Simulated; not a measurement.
Input (CCSD(T)/6-31G*):

Input:
```yaml
crystal:
  periodic: [false, false, false]
  atoms:
    - {symbol: C, position_ang: [2.76762275, -0.09403259, -0.60636654]}
    - {symbol: C, position_ang: [1.29969937, -0.21514786, -0.32935313]}
    - {symbol: C, position_ang: [0.58930121, 0.73623206, 0.38834885]}
    - {symbol: C, position_ang: [-0.71143211, 0.73619929, 0.88463647]}
    - {symbol: C, position_ang: [-1.64315158, -0.41349093, 0.68223121]}
    - {symbol: C, position_ang: [-2.24865422, -0.52284206, -0.73504485]}
    - {symbol: H, position_ang: [3.42375991, -0.74817888, 0.00592621]}
    - {symbol: H, position_ang: [3.04180232, -0.31461102, -1.65303171]}
    - {symbol: H, position_ang: [3.10585013, 0.93149559, -0.40897524]}
    - {symbol: H, position_ang: [0.82462981, -1.15399249, -0.60464209]}
    - {symbol: H, position_ang: [1.15851996, 1.64641784, 0.60990330]}
    - {symbol: H, position_ang: [-1.10028541, 1.63668920, 1.34806292]}
    - {symbol: H, position_ang: [-2.47278132, -0.37175362, 1.40326159]}
    - {symbol: H, position_ang: [-1.11643675, -1.36484223, 0.87924911]}
    - {symbol: H, position_ang: [-2.88707638, 0.34117829, -0.94329860]}
    - {symbol: H, position_ang: [-1.44838202, -0.52774455, -1.47769449]}
    - {symbol: H, position_ang: [-2.84991259, -1.43616569, -0.86547289]}
basis:
  gaussian:
    orbitals: 6-31G*
total_charge: -1
magnetization: {spin_polarized: false}
correlation: {method: ccsd_t, electrons: outside_noble_gas}
```

End of the output:

```
integrals: 0.19 GiB planned
1218 factors; integrals over basis functions are off by at most 9.3e-4 eV
0.46 GiB of device memory are held for the factors and their scratch space
mean field: 0.47 GiB planned
mean field evaluation 1: about -6351.0864 eV, gradient 2.9e1 eV
mean field evaluation 2: about -6351.0896 eV, gradient 2.9e1 eV
mean field evaluation 4: about -6353.8899 eV, gradient 3.5e0 eV
mean field evaluation 8: about -6353.9258 eV, gradient 2.0e-4 eV
mean field evaluation 16: about -6353.9256 eV, gradient 1.7e-1 eV
mean field -6353.92577454 eV, -233.5024653689 hartree, gradient 1.8e-6 eV, S^2 0.000000; 0 other end points of the search recorded, 0 dependent functions left out
6 core orbitals not correlated
reference -6353.92577454 eV, -233.5024653689 hartree; 18, 18 occupied and 88, 88 virtual orbitals, 1218 factors
second order -21.54960303 eV of doubles, -0.00000000 eV of singles
coupled cluster: 2.29 GiB planned
cycle   1  -22.49677690 eV  change   -9.5e-1 eV  update   1.1e-1
cycle   2  -23.16216636 eV  change   -6.7e-1 eV  update   3.3e-2
cycle   3  -23.29790010 eV  change   -1.4e-1 eV  update   1.5e-2
cycle   4  -23.29918549 eV  change   -1.3e-3 eV  update   4.2e-3
cycle   5  -23.29876239 eV  change    4.2e-4 eV  update   1.8e-3
cycle   6  -23.29810681 eV  change    6.6e-4 eV  update   5.5e-4
cycle   7  -23.29781972 eV  change    2.9e-4 eV  update   2.0e-4
cycle   8  -23.29779340 eV  change    2.6e-5 eV  update   7.7e-5
cycle   9  -23.29778952 eV  change    3.9e-6 eV  update   3.3e-5
perturbative correction -0.81465570 eV, -0.0299380448 hartree
Total energy: -6378.03821977 eV, -234.3885813868 hartree
```

It need not be the lowest isomer of its formula. Whether it binds its extra electron was not tested at this geometry.
